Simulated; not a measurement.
A made-up structure of CHBCl$_{2}$, closed shell:

| atom | x (Å) | y (Å) | z (Å) |
| --- | --- | --- | --- |
| B1 | -0.3383 | -0.2577 | -0.0947 |
| C2 | 0.7406 | 0.5664 | 0.2078 |
| Cl3 | -2.0847 | 0.3789 | -0.0258 |
| Cl4 | -0.0807 | -2.0342 | -0.5818 |
| H5 | 1.5631 | 1.1940 | 0.4385 |

It is relaxed with PBE-D4/def2-SVP and then PBE0-D4/def2-TZVP. Atoms count as bonded within 1.22 times the sum of their covalent radii (H–H: 0.88 Å). The end point is not checked to be a true minimum.

(1) Does its bonding change? (A judgement: the text doesn't fix the answer.)

Results:

(1) By the calculation: Yes. Formed: C2–Cl4; broken: B1–Cl4.

Where it ends: The first stage lowers the energy by 0.79 eV in 30 steps. It ends as CHBCl₂ ([Cl][B][CH][Cl]):
| atom | x (Å) | y (Å) | z (Å) |
| --- | --- | --- | --- |
| B1 | -0.7951 | 0.2497 | 0.0217 |
| C2 | 0.5608 | -0.0445 | 0.0228 |
| Cl3 | -2.4278 | 0.6084 | 0.0216 |
| Cl4 | 1.1229 | -1.6294 | -0.3977 |
| H5 | 1.3393 | 0.6631 | 0.2756 |

Labels in which every atom is bracketed show which atoms are joined, not bond orders.

For scale, one of the runs: PBE0-D4/def2-TZVP relaxation, 142 basis functions, launched by `dft run in.yaml --threads 2 --pin off --events-out ev --progress --plain --max-ram 4352MiB`. The run took about 22 s on 2 CPU threads of an Arm Neoverse V2 (shared host).
